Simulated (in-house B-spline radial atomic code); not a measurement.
Inner levels of thorium as electrons are removed. A shift is the extra binding of the orbital against the neutral atom ([Rn] 6d3/2(2) 7s2). The density at the nucleus is averaged over the nuclear charge. Computed with an all-electron radial atomic-structure program (B-spline basis): Dirac-Hartree-Fock, jj configuration that fills j = l - 1/2 first, finite nuclei.

A number in brackets counts the electrons of a j subshell.

```csv
ion,configuration,shift of 1s1/2 (eV),shift of 2s1/2 (eV),shift of 2p3/2 (eV),radius of 1s1/2 (bohr),radius of 2s1/2 (bohr),radius of 2p3/2 (bohr),Σ<r²> (bohr²),change of density at nucleus (bohr⁻³)
Th70+,[Ar] 3d3/2(2),5672.75,5501.49,5492.47,0.014102,0.05802,0.056799,0.26352,-27127.9
Th71+,[Ar] 3d3/2(1),5911.49,5728.36,5721.6,0.014102,0.057978,0.056746,0.24244,-24658.2
Th72+,[Ne] 3s2 3p6,6152.85,5957.4,5952.97,0.014102,0.057935,0.056691,0.22186,-22150.4
Th73+,[Ne] 3s2 3p1/2(2) 3p3/2(3),6393.37,6164.77,6157.84,0.0141,0.057892,0.056685,0.19493,-19387.8
Th74+,[Ne] 3s2 3p1/2(2) 3p3/2(2),6635.9,6373.6,6364.17,0.014099,0.057849,0.056634,0.16843,-16593
Th75+,[Ne] 3s2 3p1/2(2) 3p3/2(1),6880.43,6583.89,6571.94,0.014098,0.057806,0.056583,0.14234,-13766.3
Th76+,[Ne] 3s2 3p1/2(2),7126.97,6795.63,6781.14,0.014096,0.057762,0.056531,0.11666,-10907.1
Th77+,[Ne] 3s2 3p1/2(1),7414.68,7028.03,7015.62,0.014093,0.057699,0.056455,0.09569,-17286.1
```

Run times: 9 timed runs behind this took 0.15 to 1.6 s of wall time each (median 0.24 s), on one thread (processor not recorded).
